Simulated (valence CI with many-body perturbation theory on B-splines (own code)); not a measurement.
**Mt6+: E2, M1 decay**

Level of theory: configuration interaction combined with many-body perturbation theory (CI+MBPT): three valence electrons over a frozen Dirac-Fock core [Rn] 5f14, radial functions for each j: 9 s, 9 p, 10 d, 8 f, 5 g, 3 h, 1 i, with the one-electron correlation potential Σ1, the two-electron term Σ2, the three-electron term Σ3, Breit, model QED; selected CI, second order for the rest, scaled by the run's own slope (own B-spline code, finite nucleus).

No measured levels were compared; by estimate terms of the open shell hold to 2 to 4 % of their energy, and close levels can change places; different configurations can be misplaced against each other by 1,000 to 8,000 cm⁻¹. Core correlation moves these levels by up to 18000 cm⁻¹, and in measured spectra 5 to 20 % of such shifts remained as error; rates that hang on mixing are uncertain with them. The start configuration was taken from a lighter ion of the sequence.

Lines 51 to 100 of 120 in falling wavelength, among levels below 244000 cm⁻¹, chosen from the decays that carry over 1 % of a level's rate. Wavelengths and rates use the calculated energies, so an error of 2000 cm⁻¹ moves a line at 2892 Å by 5.8 % and its rate by three times that or more. Electric multipoles are in the length gauge, E1 and E2 with the static RPA response of the core. Weak lines are less certain than strong ones. Lines between different terms over intervals too small for the method are left out, as are lines whose strength nearly cancels. Where a level lies close to another of its J and parity, the split of strength between their lines is uncertain.

Levels are named by their leading jj configuration (3d3/2^4 stands for four electrons in 3d with j = 3/2), which in mixed levels can hold well under half, so a name can repeat and another be missing. Letters in brackets count levels of one name in rising energy.

```
λ vac (Å)                       Upper                      Lower  Type   A (s⁻¹)  Branch %
     2892   (6d3/2 6d5/2^2) J=5/2 [b]      (6d3/2^2 6d5/2) J=3/2    M1  7.08e+00       4.2
     2857   (6d3/2 6d5/2^2) J=7/2 [b]      (6d3/2^2 6d5/2) J=9/2    M1  5.72e+01      36.8
     2857   (6d3/2 6d5/2^2) J=7/2 [b]      (6d3/2^2 6d5/2) J=9/2    E2  5.64e+00       3.6
     2793             (6d5/2^3) J=3/2      (6d3/2 6d5/2^2) J=1/2    M1  9.03e+01      17.1
     2781             (6d5/2^3) J=3/2  (6d3/2 6d5/2^2) J=3/2 [a]    M1  1.30e+02      24.5
     2726   (6d3/2 6d5/2^2) J=7/2 [b]      (6d3/2^2 6d5/2) J=7/2    M1  4.71e+01      30.3
     2650          (6d3/2^2 7s) J=3/2      (6d3/2^2 6d5/2) J=1/2    E2  5.47e+00       2.0
     2577          (6d3/2^2 7s) J=3/2      (6d3/2^2 6d5/2) J=7/2    E2  6.35e+00       2.3
     2541   (6d3/2 6d5/2^2) J=5/2 [a]  (6d3/2^2 6d5/2) J=5/2 [a]    M1  2.71e+01      10.6
     2519   (6d3/2 6d5/2^2) J=5/2 [b]  (6d3/2^2 6d5/2) J=5/2 [a]    M1  4.04e+00       2.4
     2490  (6d3/2 6d5/2 7s) J=7/2 [a]      (6d3/2 6d5/2^2) J=9/2    E2  1.54e+01       2.3
     2457             (6d5/2^3) J=5/2  (6d3/2 6d5/2^2) J=3/2 [a]    M1  2.25e+02      26.7
     2432          (6d3/2^2 7s) J=3/2      (6d3/2^2 6d5/2) J=3/2    E2  1.79e+01       6.6
     2432          (6d3/2^2 7s) J=3/2      (6d3/2^2 6d5/2) J=3/2    M1  1.24e+01       4.5
     2401          (6d3/2^2 7s) J=1/2  (6d3/2^2 6d5/2) J=5/2 [b]    E2  4.30e+01       4.8
     2392             (6d5/2^3) J=3/2  (6d3/2 6d5/2^2) J=7/2 [a]    E2  8.50e+00       1.6
     2334   (6d3/2^2 6d5/2) J=5/2 [b]            (6d3/2^3) J=3/2    M1  2.22e+01      28.0
     2334   (6d3/2^2 6d5/2) J=5/2 [b]            (6d3/2^3) J=3/2    E2  2.79e+00       3.5
     2312  (6d3/2 6d5/2 7s) J=7/2 [a]  (6d3/2 6d5/2^2) J=7/2 [a]    E2  1.43e+01       2.1
     2305  (6d3/2 6d5/2 7s) J=5/2 [a]  (6d3/2 6d5/2^2) J=3/2 [a]    M1  2.58e+01       2.9
     2268          (6d3/2^2 7s) J=5/2      (6d3/2^2 6d5/2) J=9/2    E2  3.55e+01       7.8
     2266   (6d3/2 6d5/2^2) J=7/2 [b]  (6d3/2^2 6d5/2) J=5/2 [a]    M1  1.81e+01      11.7
     2266   (6d3/2 6d5/2^2) J=7/2 [b]  (6d3/2^2 6d5/2) J=5/2 [a]    E2  2.39e+00       1.5
     2245   (6d3/2 6d5/2^2) J=3/2 [b]      (6d3/2^2 6d5/2) J=1/2    M1  6.92e+00       1.5
     2243             (6d5/2^3) J=3/2  (6d3/2^2 6d5/2) J=5/2 [b]    M1  1.54e+01       2.9
     2243             (6d5/2^3) J=3/2  (6d3/2^2 6d5/2) J=5/2 [b]    E2  5.58e+00       1.1
     2192   (6d3/2 6d5/2^2) J=3/2 [b]      (6d3/2^2 6d5/2) J=7/2    E2  1.40e+01       3.1
     2185          (6d3/2^2 7s) J=5/2      (6d3/2^2 6d5/2) J=7/2    M1  3.33e+01       7.3
     2185          (6d3/2^2 7s) J=5/2      (6d3/2^2 6d5/2) J=7/2    E2  2.80e+01       6.1
     2163          (6d3/2^2 7s) J=3/2  (6d3/2^2 6d5/2) J=5/2 [a]    E2  5.08e+01      18.7
     2163          (6d3/2^2 7s) J=3/2  (6d3/2^2 6d5/2) J=5/2 [a]    M1  1.16e+01       4.3
     2149             (6d5/2^3) J=5/2  (6d3/2 6d5/2^2) J=7/2 [a]    M1  8.09e+01       9.6
     2091             (6d5/2^3) J=9/2      (6d3/2^2 6d5/2) J=7/2    M1  9.37e+00       1.7
     2086   (6d3/2 6d5/2^2) J=3/2 [b]      (6d3/2^2 6d5/2) J=3/2    M1  5.51e+01      12.2
     2032  (6d3/2 6d5/2 7s) J=5/2 [a]  (6d3/2 6d5/2^2) J=7/2 [a]    E2  5.43e+01       6.0
     2028             (6d5/2^3) J=5/2  (6d3/2^2 6d5/2) J=5/2 [b]    M1  3.71e+01       4.4
     1943   (6d3/2 6d5/2^2) J=3/2 [a]            (6d3/2^3) J=3/2    M1  7.47e+00       1.4
     1923  (6d3/2 6d5/2 7s) J=5/2 [a]  (6d3/2^2 6d5/2) J=5/2 [b]    E2  1.33e+01       1.5
     1885   (6d3/2 6d5/2^2) J=3/2 [b]  (6d3/2^2 6d5/2) J=5/2 [a]    M1  9.70e+01      21.5
     1879          (6d3/2^2 7s) J=5/2  (6d3/2^2 6d5/2) J=5/2 [a]    E2  4.37e+01       9.6
     1879          (6d3/2^2 7s) J=5/2  (6d3/2^2 6d5/2) J=5/2 [a]    M1  6.06e+00       1.3
     1749          (6d3/2^2 7s) J=1/2      (6d3/2^2 6d5/2) J=1/2    M1  2.58e+01       2.9
     1719   (6d3/2 6d5/2^2) J=5/2 [a]            (6d3/2^3) J=3/2    M1  1.02e+01       4.0
     1709   (6d3/2 6d5/2^2) J=5/2 [b]            (6d3/2^3) J=3/2    E2  4.76e+01      28.0
     1664             (6d5/2^3) J=3/2      (6d3/2^2 6d5/2) J=1/2    E2  6.58e+00       1.2
     1641  (6d3/2 6d5/2 7s) J=7/2 [a]      (6d3/2^2 6d5/2) J=9/2    E2  2.43e+01       3.5
     1635             (6d5/2^3) J=3/2      (6d3/2^2 6d5/2) J=7/2    E2  9.11e+00       1.7
     1597  (6d3/2 6d5/2 7s) J=7/2 [a]      (6d3/2^2 6d5/2) J=7/2    E2  9.82e+01      14.4
     1575             (6d5/2^3) J=3/2      (6d3/2^2 6d5/2) J=3/2    M1  8.76e+00       1.7
     1557             (6d5/2^3) J=5/2      (6d3/2^2 6d5/2) J=9/2    E2  2.78e+01       3.3
```

Cost: the calculation behind this needed 2.9 min of wall time on one thread of Intel Xeon at 2.3 GHz. The host was shared with other jobs, which can slow a run.
